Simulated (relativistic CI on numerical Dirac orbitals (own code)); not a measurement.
What each ingredient does to the levels of Db³⁷⁺

Base calculation: Dirac-Coulomb-Breit CI, KLI orbitals optimised for each configuration, a model potential for QED, unscaled Slater integrals.

Configurations in the expansion (outside the closed core [Kr] 4d10): 4f14 5s2 5p6, 4f14 5s2 5p5 5d, 4f14 5s2 5p5 5f, 4f14 5s 5p6 5d, 4f14 5s2 5p5 5g, 4f14 5s 5p6 5f, 4f14 5s2 5p5 6s, 4f14 5s 5p6 5g, 4f14 5s2 5p5 6p, 4f14 5s2 5p5 6d, 4f14 5s 5p6 6s, 4f13 5s2 5p6 5d, 4f14 5s2 5p5 6f, 4f14 5s 5p6 6p, 4f14 5p6 5d 5f, 4f14 5p6 5d2, 4f14 5p5 5d3, 4f14 5p5 5d2 5f, 4f14 5p5 5d2 5g, 4f14 5p5 5d2 6s, 4f14 5p6 5f2, 4f14 5p5 5d 5f2, 4f14 5p5 5f3, 4f14 5p5 5f2 5g, 4f14 5p5 5f2 6s, 4f14 5p6 5g2, 4f14 5p5 5d 5g2, 4f14 5p5 5f 5g2, 4f14 5p5 5g3, 4f14 5p5 5g2 6s. Double excitations out of closed p, d and f shells are left out; levels of such configurations are missing from the list, as are those of other unlisted configurations, and high levels can miss mixing partners. These lack a partner that the ground configuration has and come out too high: 4f14 5s2 5p5 6p, 4f14 5s2 5p5 6d, 4f13 5s2 5p6 5d, 4f14 5s2 5p5 6f.

Variants: (1) QED terms removed. Shifts of the energy above 4f14 5s2 5p6 1S_0, in eV, for the lowest level and the first level of each name with at least 55 % of one term (blank where a level changes its place among those of its configuration and J or its character, or is not in the variant):

| Level | Base | Δ(1) |
| --- | --- | --- |
| 4f14 5s2 5p6 1S_0 | 0.000 | 0.000 |
| 4f14 5s2 5p5 5d 3P°_0 | 138.118 | +0.311 |
| 4f14 5s2 5p5 5d 3P°_1 | 142.473 | +0.309 |
| 4f14 5s2 5p5 5d 3F°_3 | 144.268 | +0.312 |
| 4f14 5s2 5p5 5d 3F°_4 | 169.450 | +0.257 |
| 4f14 5s2 5p5 5d 3D°_3 | 175.744 | +0.256 |
| 4f14 5s2 5p5 5d 3F°_2 | 308.056 | +0.330 |
| 4f14 5s2 5p5 5f 3D_1 | 351.437 | +0.363 |
| 4f14 5s2 5p5 5f 3D_2 | 355.903 | +0.342 |
| 4f14 5s2 5p5 5f 3G_4 | 357.675 | +0.317 |
| 4f14 5s2 5p5 5f 3F_3 | 359.757 | +0.318 |
| 4f14 5s2 5p5 5f 3G_5 | 362.861 | +0.292 |
| 4f14 5s2 5p5 5f 3F_4 | 368.224 | +0.292 |
| 4f14 5s2 5p5 5f 1D_2 | 371.193 | +0.302 |
| 4f14 5s 5p6 5d 3D_1 | 416.801 | +1.601 |
| 4f14 5s 5p6 5d 3D_2 | 418.415 | +1.614 |
| 4f14 5s2 5p5 6s 3P°_2 | 419.205 | -0.492 |
| 4f14 5s2 5p5 6s 1P°_1 | 421.150 | -0.491 |
| 4f14 5s 5p6 5d 3D_3 | 442.816 | +1.565 |
| 4f14 5s 5p6 5d 1D_2 | 448.634 | +1.587 |
| 4f14 5s2 5p5 5f 3G_3 | 523.012 | +0.335 |
| 4f14 5s2 5p5 5g 3F°_2 | 535.406 | +0.286 |

At this charge energies of transitions that change n are usually good to better than 1 %, and those within a shell (Δn = 0) to a few per cent.

Ionisation energy from the two ground configurations alone: base 1391.63 eV.

LS names give the leading component of a level, which can be under half, so a name can repeat, a term be missing and a line seem to break the LS rules.

Run times: of two timed runs behind this, the shorter took 4.6 s of wall time and the longer 6.7 s, on one thread of Arm Neoverse V2. The hosts were shared with other jobs, which can slow a run.
